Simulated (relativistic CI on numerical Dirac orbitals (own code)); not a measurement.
## Fr⁴⁺: q coefficients and field-shift factors

Computed by Dirac-Coulomb-Breit CI, separate exchange-only KLI orbitals for each configuration, valence Slater integrals scaled by 0.85, P86 correlation energy added to each configuration, derivatives by finite differences, QED left out (own radial code, finite nucleus).

Configuration list (outside the closed core [Xe] 4f14 5d10): 6s2 6p3, 6s 6p4, 6s2 6p2 6d, 6p5, 6s2 6p2 6f, 6s2 6p2 5f, 6s2 6p 6d2, 6s2 6d3, 6s2 6d2 6f, 6s2 5f 6d2, 6s2 6p 5f2, 6s2 5f2 6d, 6s2 5f2 6f, 6s2 5f3. Double excitations out of closed p, d and f shells are left out; levels of such configurations are missing from the list, as are those of other unlisted configurations, and high levels can miss mixing partners.

With x = (α/α₀)² − 1 an excitation energy changes as ω = ω₀ + qx; K = 2q/ω₀ is the relative enhancement. Terms are leading LS components, so labels can repeat. The field-shift factor is F = δν/δ⟨r²⟩ for the transition from the lowest level.

Lowest level 6s2 6p3 2P°_3/2.

| Level | ω₀ (cm⁻¹) | q (cm⁻¹) | K | F (GHz/fm²) |
| --- | --- | --- | --- | --- |
| 6s2 6p3 4S°_3/2 | 39546.9 | 61710 | 3.12 | -20.8 |
| 6s2 6p3 2D°_5/2 | 47112.6 | 62380 | 2.65 | -20.6 |
| 6s2 6p3 2P°_1/2 | 55169.8 | 64100 | 2.32 | -25 |
| 6s2 6p3 2P°_3/2 | 96042.5 | 129100 | 2.69 | -48.3 |
| 6s2 6p2 6d 4F_3/2 | 143123.4 | 5611 | 0.0784 | -2.02 |
| 6s 6p4 4P_5/2 | 144995.7 | 60120 | 0.829 | -163 |
| 6s 6p4 4P_5/2 | 160609.7 | 39610 | 0.493 | -78.5 |
| 6s2 6p2 5f 4G°_5/2 | 162959.4 | 18820 | 0.231 | 4.12 |
| 6s2 6p2 5f 2F°_7/2 | 166805.9 | 19670 | 0.236 | 5.07 |
| 6s 6p4 4P_1/2 | 169405.9 | 99450 | 1.17 | -241 |
| 6s 6p4 4P_3/2 | 170078.8 | 90810 | 1.07 | -188 |
| 6s2 6p2 6d 2F_5/2 | 185190.0 | 64890 | 0.701 | -9.63 |
| 6s2 6p2 6d 4D_1/2 | 185476.0 | 66850 | 0.721 | -16.1 |

At this charge configurations can still be misplaced by up to about 7 % of their energy. Levels and lines within the n = 5 or 6 shells can be off by up to 10 % or somewhat more, and those that change n by about 2 %, since core polarisation is missing. Levels that differ in their count of f electrons can be misplaced by several ten thousand cm⁻¹, since the correlation energy of f electrons is missing or only estimated; rates across such gaps can be off by orders of magnitude.
